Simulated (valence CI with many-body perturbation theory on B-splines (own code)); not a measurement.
# E1 line list for Pa⁵⁷⁺

Calculated by valence CI with perturbative core correlation (CI+MBPT): six valence electrons over a frozen Dirac-Fock core [Ar] 3d10, a basis of 9 s, 9 p, 8 d, 6 f, 3 g, 1 h functions for each j, with the one-electron correlation potential Σ1 (screened to all orders), the two-electron term Σ2, the three-electron term Σ3, Breit, model QED; selected single and double excitations, second order for the rest, scaled by the run's own slope (own B-spline code, finite nucleus).

No measured spectrum was set against this ion. As an estimate, large intervals hold to a few tenths of a per cent, small ones and those within an open d or f shell to about a per cent. Among the levels kept, up to 620 cm⁻¹ of a level comes from second order outside the variational space, and about a tenth of that is noise between levels of different J, which matters for small intervals.

Lines 101 to 150 of 157 in falling wavelength, among levels below 570.88 eV, chosen from the strongest by gf and those to the six lowest levels. Wavelengths and rates use the calculated energies. Electric multipoles are in the length gauge with retardation, E1 and E2 with the static RPA response of the core. Weak lines are less certain than strong ones. Lines between different terms over intervals too small for the method are left out, as are lines whose strength nearly cancels. The highest levels of a list are the least certain.

Levels are named by their leading jj configuration (3d3/2^4 stands for four electrons in 3d with j = 3/2), which in mixed levels can hold well under half, so a name can repeat and another be missing. Letters in brackets count levels of one name in rising energy.

```tsv
λ vac (nm)	Upper	Lower	A (s⁻¹)	S (a.u.) with core polarisation	S without
4.839	(4s^2 4p1/2^2 4p3/2 4f7/2) J=2	(4s^2 4p1/2^2 4p3/2 4d5/2) J=1	1.10e+11	3.08e-02	3.19e-02
4.777	(4s^2 4p1/2^2 4p3/2 4f5/2) J=4	(4s^2 4p1/2^2 4p3/2 4d5/2) J=4	1.37e+10	6.62e-03	6.86e-03
4.740	(4s^2 4p1/2^2 4p3/2 4f7/2) J=2	(4s^2 4p1/2^2 4p3/2 4d5/2) J=3	1.70e+09	4.45e-04	4.66e-04
4.710	(4s^2 4p1/2 4p3/2^2 4d5/2) J=3	(4s^2 4p1/2 4p3/2^3) J=2	1.66e+09	5.98e-04	6.23e-04
4.658	(4s^2 4p1/2^2 4p3/2 4f7/2) J=3	(4s^2 4p1/2^2 4p3/2 4d5/2) J=2	3.13e+11	1.09e-01	1.14e-01
4.564	(4s^2 4p1/2^2 4p3/2 4f7/2) J=3	(4s^2 4p1/2^2 4p3/2 4d5/2) J=4	3.37e+09	1.11e-03	1.15e-03
4.564	(4s^2 4p1/2^2 4p3/2 4f7/2) J=5	(4s^2 4p1/2^2 4p3/2 4d5/2) J=4	4.31e+11	2.22e-01	2.31e-01
4.556	(4s^2 4p1/2^2 4p3/2 4f7/2) J=4	(4s^2 4p1/2^2 4p3/2 4d5/2) J=4	1.49e+11	6.25e-02	6.52e-02
4.523	(4s^2 4p1/2 4p3/2^2 4d5/2) J=1	(4s^2 4p1/2 4p3/2^3) J=2	1.72e+11	2.35e-02	2.46e-02
4.503	(4s^2 4p1/2^2 4p3/2 4f7/2) J=2	(4s^2 4p1/2^2 4p3/2 4d5/2) J=2	3.03e+11	6.82e-02	7.11e-02
4.431	(4s^2 4p1/2^2 4d3/2 4d5/2) J=3	(4s^2 4p1/2^2 4p3/2 4d3/2) J=3	1.24e+11	3.74e-02	3.90e-02
4.430	(4s^2 4p1/2 4p3/2^2 4d5/2) J=1	(4s^2 4p1/2 4p3/2^3) J=1	9.43e+10	1.21e-02	1.27e-02
4.416	(4s^2 4p1/2 4p3/2^2 4d5/2) J=0	(4s^2 4p1/2 4p3/2^3) J=1	2.54e+11	1.08e-02	1.13e-02
4.385	(4s^2 4p1/2^2 4p3/2 4d5/2) J=2	(4s^2 4p1/2^2 4p3/2^2) J=2	3.91e+11	8.13e-02	8.49e-02
4.374	(4s^2 4p1/2^2 4d3/2 4d5/2) J=4	(4s^2 4p1/2^2 4p3/2 4d3/2) J=3	2.12e+11	7.87e-02	8.22e-02
4.345	(4s^2 4p1/2^2 4d3/2 4d5/2) J=2	(4s^2 4p1/2^2 4p3/2 4d3/2) J=3	1.90e+10	3.84e-03	4.02e-03
4.345	(4s^2 4p1/2^2 4d3/2 4d5/2) J=3	(4s^2 4p1/2^2 4p3/2 4d3/2) J=2	3.06e+11	8.67e-02	9.05e-02
4.338	(4s^2 4p1/2^2 4d3/2 4d5/2) J=2	(4s^2 4p1/2^2 4p3/2 4d3/2) J=1	2.57e+11	5.18e-02	5.41e-02
4.286	(4s^2 4p1/2^2 4d3/2 4d5/2) J=1	(4s^2 4p1/2^2 4p3/2 4d3/2) J=1	3.10e+11	3.61e-02	3.77e-02
4.277	(4s^2 4p1/2^2 4p3/2 4d5/2) J=1	(4s^2 4p1/2^2 4p3/2^2) J=0	6.83e+11	7.91e-02	8.26e-02
4.271	(4s^2 4p1/2^2 4d3/2 4d5/2) J=1	(4s^2 4p1/2^2 4p3/2 4d3/2) J=0	3.29e+11	3.79e-02	3.96e-02
4.262	(4s^2 4p1/2^2 4d3/2 4d5/2) J=2	(4s^2 4p1/2^2 4p3/2 4d3/2) J=2	2.98e+11	5.70e-02	5.95e-02
4.212	(4s^2 4p1/2^2 4d3/2 4d5/2) J=1	(4s^2 4p1/2^2 4p3/2 4d3/2) J=2	4.41e+10	4.88e-03	5.10e-03
4.182	(4s^2 4p1/2^2 4p3/2 4d5/2) J=3	(4s^2 4p1/2^2 4p3/2^2) J=2	1.26e+12	3.18e-01	3.32e-01
4.107	(4s^2 4p1/2^2 4p3/2 4d5/2) J=1	(4s^2 4p1/2^2 4p3/2^2) J=2	1.00e+11	1.03e-02	1.07e-02
4.061	(4s^2 4p1/2^2 4p3/2 4f5/2) J=3	(4s^2 4p1/2^2 4p3/2 4d3/2) J=3	3.56e+10	8.24e-03	8.58e-03
4.000	(4s^2 4p1/2^2 4p3/2 4f5/2) J=2	(4s^2 4p1/2^2 4p3/2 4d3/2) J=3	3.33e+10	5.26e-03	5.50e-03
3.993	(4s^2 4p1/2^2 4p3/2 4f5/2) J=2	(4s^2 4p1/2^2 4p3/2 4d3/2) J=1	4.84e+11	7.61e-02	7.94e-02
3.988	(4s^2 4p1/2^2 4p3/2 4f5/2) J=3	(4s^2 4p1/2^2 4p3/2 4d3/2) J=2	6.70e+11	1.47e-01	1.53e-01
3.962	(4s^2 4p1/2^2 4p3/2 4f5/2) J=1	(4s^2 4p1/2^2 4p3/2 4d3/2) J=1	2.49e+11	2.29e-02	2.39e-02
3.949	(4s^2 4p1/2^2 4p3/2 4f5/2) J=1	(4s^2 4p1/2^2 4p3/2 4d3/2) J=0	2.73e+11	2.49e-02	2.59e-02
3.931	(4s^2 4p1/2^2 4p3/2 4f5/2) J=4	(4s^2 4p1/2^2 4p3/2 4d3/2) J=3	9.67e+11	2.61e-01	2.72e-01
3.929	(4s^2 4p1/2^2 4p3/2 4f5/2) J=2	(4s^2 4p1/2^2 4p3/2 4d3/2) J=2	1.03e+11	1.55e-02	1.61e-02
3.899	(4s^2 4p1/2^2 4p3/2 4f5/2) J=1	(4s^2 4p1/2^2 4p3/2 4d3/2) J=2	3.42e+10	3.00e-03	3.14e-03
3.785	(4s^2 4p1/2^2 4p3/2 4f7/2) J=3	(4s^2 4p1/2^2 4p3/2 4d3/2) J=3	7.99e+09	1.50e-03	1.56e-03
3.780	(4s^2 4p1/2^2 4p3/2 4f7/2) J=4	(4s^2 4p1/2^2 4p3/2 4d3/2) J=3	3.21e+11	7.71e-02	8.05e-02
3.722	(4s^2 4p1/2^2 4p3/2 4f7/2) J=3	(4s^2 4p1/2^2 4p3/2 4d3/2) J=2	4.90e+09	8.73e-04	9.13e-04
3.682	(4s^2 4p1/2^2 4p3/2 4f7/2) J=2	(4s^2 4p1/2^2 4p3/2 4d3/2) J=3	9.16e+09	1.13e-03	1.18e-03
3.677	(4s^2 4p1/2^2 4p3/2 4f7/2) J=2	(4s^2 4p1/2^2 4p3/2 4d3/2) J=1	3.87e+09	4.75e-04	4.98e-04
3.623	(4s^2 4p1/2^2 4p3/2 4f7/2) J=2	(4s^2 4p1/2^2 4p3/2 4d3/2) J=2	8.32e+08	9.76e-05	1.02e-04
2.836	(4s 4p1/2^2 4p3/2^3) J=2	(4s^2 4p1/2^2 4p3/2^2) J=2	1.66e+12	9.32e-02	9.78e-02
2.805	(4s 4p1/2^2 4p3/2^3) J=1	(4s^2 4p1/2^2 4p3/2^2) J=0	9.85e+11	3.22e-02	3.37e-02
2.731	(4s 4p1/2^2 4p3/2^3) J=1	(4s^2 4p1/2^2 4p3/2^2) J=2	2.11e+12	6.35e-02	6.66e-02
2.564	(4s^2 4p1/2 4p3/2^2 4d3/2) J=1 [a]	(4s^2 4p1/2^2 4p3/2^2) J=0	8.52e+10	2.13e-03	2.23e-03
2.502	(4s^2 4p1/2 4p3/2^2 4d3/2) J=2 [a]	(4s^2 4p1/2^2 4p3/2^2) J=2	8.55e+09	3.31e-04	3.47e-04
2.502	(4s^2 4p1/2 4p3/2^2 4d3/2) J=1 [a]	(4s^2 4p1/2^2 4p3/2^2) J=2	1.80e+11	4.16e-03	4.37e-03
2.476	(4s^2 4p1/2 4p3/2^2 4d3/2) J=3 [a]	(4s^2 4p1/2^2 4p3/2^2) J=2	7.62e+10	3.99e-03	4.19e-03
2.414	(4s^2 4p1/2 4p3/2^2 4d3/2) J=2 [b]	(4s^2 4p1/2^2 4p3/2^2) J=2	3.27e+11	1.13e-02	1.19e-02
2.399	(4s^2 4p1/2 4p3/2^2 4d3/2) J=1 [b]	(4s^2 4p1/2^2 4p3/2^2) J=0	7.56e+10	1.55e-03	1.62e-03
2.363	(4s^2 4p1/2 4p3/2^2 4d3/2) J=3 [b]	(4s^2 4p1/2^2 4p3/2^2) J=2	6.16e+12	2.81e-01	2.95e-01
```

Timing: the run behind this took 14 min of wall time on one thread of Intel Xeon at 2.3 GHz. The host was shared, so the time is rough.
